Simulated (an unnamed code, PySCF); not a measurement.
Atom: cesium atom, Cs, net charge 0, doublet state.

Quantity: ionisation energy (to the singlet state of charge +1; each state is the SCF solution reached for its spin), in eV. Conventions: valence correlation only, UHF/UKS for unpaired electrons, spin-orbit terms neglected. The frozen core is the preceding noble-gas configuration, with the filled d and f shells of earlier blocks. The outer core of K, Ca and their heavier congeners is not correlated, a term that matters for these elements. Elements after Kr use the def2 effective core potentials (scalar-relativistic). CBS(X,Y): correlation extrapolated as X^-3; Hartree-Fock from the larger set. The bracket is a focal-point correction in the basis named.

| level | program | ionisation energy (eV) |
|---|---|---|
| HF/def2-QZVPPD | unnamed code | 3.49 |
| PBE/def2-TZVPD | unnamed code | … |
| PBE0/def2-TZVPD | unnamed code | … |
| BHLYP/def2-TZVPD | unnamed code | … |
| M06-2X/def2-TZVPD | PySCF | 3.84 |
| CAM-B3LYP/def2-TZVPD | unnamed code | … |
| wB97M-V/def2-TZVPD | unnamed code | 3.73 |
| B2PLYP/def2-TZVPD | unnamed code | … |
| MP2/def2-SVPD | unnamed code | 3.49 |
| MP2/def2-TZVPPD | unnamed code | 3.49 |
| MP2/def2-QZVPPD | unnamed code | 3.49 |
| MP2/CBS(def2-TZVPPD,def2-QZVPPD) | unnamed code | 3.49 |
| RI-MP2/def2-TZVPPD | unnamed code | 3.49 |
| RI-MP2/CBS(def2-TZVPPD,def2-QZVPPD) | unnamed code | 3.49 |
| SCS-MP2/def2-SVPD | unnamed code | 3.49 |
| SCS-MP2/def2-TZVPPD | unnamed code | 3.49 |
| CCSD/def2-TZVPPD | unnamed code | 3.49 |
| CCSD/def2-QZVPPD | unnamed code | 3.49 |
| RI-MP2/CBS(def2-TZVPPD,def2-QZVPPD)+[CCSD(T)-MP2]/def2-SVPD | unnamed code | 3.49 |
| RI-MP2/CBS(def2-TZVPPD,def2-QZVPPD)+[CCSD(T)-MP2]/def2-TZVPPD | unnamed code | 3.49 |

**Question.** Some entries are withheld; supply them.

**Answer.** 
- PBE/def2-TZVPD, ionisation energy (eV): 3.98
- PBE0/def2-TZVPD, ionisation energy (eV): 3.90
- BHLYP/def2-TZVPD, ionisation energy (eV): 3.83
- CAM-B3LYP/def2-TZVPD, ionisation energy (eV): 3.92
- B2PLYP/def2-TZVPD, ionisation energy (eV): 3.76

The unnamed code is an electronic-structure program.
